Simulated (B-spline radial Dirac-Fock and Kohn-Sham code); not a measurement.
X-ray scattering factor of Tb²⁷⁺

System: the Tb²⁷⁺ ion in the configuration [Kr] 4d2.

Input of the calculation (task.json; shells as n, l, electrons):

```json
{"items": [{
  "Z": 65,
  "q": 27,
  "cfg": [[1, 0, 2], [2, 0, 2], [2, 1, 6], [3, 0, 2], [3, 1, 6], [3, 2, 10], [4, 0, 2], [4, 1, 6], [4, 2, 2]],
  "A": 159,
  "rrms": 5.06,
  "do": ["scatter"],
  "s": [0.0, 0.05, 0.07, 0.08, 0.1, 0.13, 0.16, 0.2, 0.25, 0.31, 0.39, 0.49, 0.61, 0.76, 0.94, 1.18, 1.47, 1.83, 2.28, 2.84, 3.55, 4.42, 5.51],
  "pz": [0, 0.1, 0.14, 0.2, 0.29, 0.41, 0.59, 0.84, 1.2, 1.7, 2.4, 3.5, 5.0, 7.1, 10.0, 14.0, 20.0, 29.0, 42.0, 59.0, 85.0],
  "hv_scatter": [2000, 5000, 17479.3, 20000, 50000, 100000, 500000, 1000000]
}]}
```

Launch: `python xray_run.py task.json out`

The computed values come from a radial finite-basis atomic code: configuration-average Dirac-Fock orbitals. f₀ is the Fourier transform of the spherical electron density, S the Waller-Hartree incoherent function, and s = sin θ/λ.

```
s (Å⁻¹)      f₀       S
      0  38.000   0.000
   0.05  37.925   0.070
   0.07  37.853   0.138
   0.08  37.808   0.179
    0.1  37.701   0.279
   0.13  37.498   0.468
   0.16  37.244   0.701
    0.2  36.832   1.077
   0.25  36.204   1.638
   0.31  35.303   2.423
   0.39  33.896   3.608
   0.49  31.900   5.211
   0.61  29.331   7.171
   0.76  26.141   9.521
   0.94  22.700  12.092
   1.18  19.063  15.068
   1.47  15.897  17.990
   1.83  12.954  20.827
   2.28   9.960  23.691
   2.84   7.281  26.556
   3.55   5.514  29.273
   4.42   4.523  31.600
   5.51   3.582  33.536
```

f₀ starts at the number of electrons, 38, and has fallen to half at s ≈ 1.19 Å⁻¹. The sum of ⟨r²⟩ over the electrons is 4.081 bohr².
